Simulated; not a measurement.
Reactions of `C=C(N)OC`.

Calculated with an electronic-structure code (gas phase, PBE0-D4/def2-TZVP geometries, no zero-point term in ΔE). CCSD(T)/CBS is the MP2 limit (def2-TZVPP, def2-QZVPP) plus CCSD(T) − MP2 in def2-TZVPP, frozen cores. This one scheme is used for every species. DFT in def2-TZVPP. For Ge outer-core shells are correlated without core-valence functions, which leaves a few kJ/mol of doubt a bond. Scalar relativity is left out up to krypton. One conformer a species, not always the lowest.

| reaction | r2SCAN-D4 (kcal/mol) | CCSD/CBS(def2) (kcal/mol) | CCSD(T)/CBS(def2) (kcal/mol) |
| --- | --- | --- | --- |
| `C=C(N)OC` + `[NH2][GeH3]` → `C[NH][GeH3]` + `C=C(N)O` | 0.0 | -0.5 | -0.3 |
| `C=C(N)OC` + `OBS` → `C=C(N)SBO` + CH₃OH | -0.4 | -1.5 | -2.6 |
| `C=C(N)OC` + `NCS` → `CSCN` + `C=C(N)O` | -13.0 | -11.8 | -12.1 |
| `C=C(N)OC` + H₂ → `C=COC` + NH₃ | -10.2 | -13.9 | -13.1 |

Largest T1 diagnostic: 0.013, for `OBS`.

Wall times of runs on species here: CCSD(T)/def2-TZVPP single point (12 runs), 0.1 s to 7.8 min each. They ran on 2 to 4 threads of various AMD EPYC and Arm Neoverse processors (where recorded). Some shared hosts; development build.
